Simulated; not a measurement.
Am, configuration [Rn] 5f7 7s2.

Calculated with a radial shooting solver on a logarithmic mesh with Libxc functionals: scalar-relativistic Kohn-Sham, PBE, spin-unpolarised, spherical densities, finite nucleus; Fermi nuclear charge, rms radius 5.9048 fm.

Energy parts (hartree):
part                       energy
total                 -30366.0902
kinetic                36156.2759
electron-nucleus      -77279.2249
Hartree                11257.0351
exchange-correlation    -500.1762

Orbitals (lengths in bohr, moments of r in powers of bohr; <r^-3> diverges for s and p1/2):
orbital  occ.  eigenvalue (hartree)  <r^-3>
1s          2             -4608.356       -
2s          2             -872.4366       -
2p          6             -716.9610   54500
3s          2             -222.5413       -
3p          6             -179.6918   13390
3d         10             -144.2086    1444
4s          2             -57.73261       -
4p          6             -43.74563    3581
4d         10             -30.25947   354.3
4f         14             -16.19821   80.31
5s          2             -12.95058       -
5p          6              -8.55572   878.3
5d         10              -4.08644   71.67
6s          2              -1.86250       -
6p          6              -0.84071   132.2
7s          2              -0.14223       -
5f          7              -0.09369   7.162

The highest occupied level is 5f at -2.549 eV. Summed over all electrons, <r^2> = 96.28 bohr^2, which gives a Langevin (diamagnetic) susceptibility term of -76.3 x 10^-6 cm^3/mol. For comparison, the ionisation energy in NIST's Atomic Spectra Database is 5.974 eV (measured). In exact Kohn-Sham theory the highest level is minus the ionisation energy, but local and semilocal functionals leave it too shallow, through self-interaction and a potential that decays too fast; potentials with the right tail come closer. The density falls to 0.001 e/bohr^3 at r = 5.19 bohr.

Beside tabulated values, note that spin-unpolarised runs miss the spin-polarisation part of the exchange energy of open shells, and scalar-relativistic runs lack spin-orbit coupling.

Timing: the calculation behind this took 3.5 s (wall time) on one thread (processor not recorded).
